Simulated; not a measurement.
Values are calculated unless marked as measured or tabulated.
Kinetic energies: the exact non-interacting value of the Kohn-Sham orbitals and orbital-free approximations, as 100 (|E| - |E exact|)/|E exact|, negative where the magnitude is too small. Species: Mg [Ne] 3s2; Li [He] 2s1; K+ [Ar]. Level of theory: non-relativistic Kohn-Sham, exchange-only LDA, spin-polarised, spherical densities, point nucleus (a radial shooting solver on a logarithmic mesh with Libxc functionals). Every spin shell is full or empty, so the densities are truly spherical. Functionals are evaluated on that one density, not self-consistently.

| functional | Mg | Li | K+ |
|---|---|---|---|
| exact (hartree) | 198.249 | 7.19340 | 596.563 |
| Thomas-Fermi | -7.96 | -10.33 | -7.00 |
| von Weizsacker | -33.87 | -2.69 | -42.56 |
| TF + vW | +58.17 | +86.99 | +50.44 |
| TF + vW/9 | -0.61 | +0.49 | -0.62 |
| TF + vW/5 | +5.27 | +9.14 | +4.49 |
| LC94 | +0.03 | +0.27 | +0.11 |
| revAPBEK | +0.59 | +1.09 | +0.55 |
| Perdew 92 | -0.60 | +0.51 | -0.60 |
| Thakkar | -0.08 | +0.54 | -0.17 |
| Pearson | -2.02 | -4.13 | -1.42 |
| PG1 | +27.70 | +50.02 | +22.87 |
| DePristo-Kress | -0.15 | -0.31 | +0.05 |

Time and hardware: 3 timed runs behind this took 0.11 to 0.17 s of wall time each, on one thread (processor not recorded).
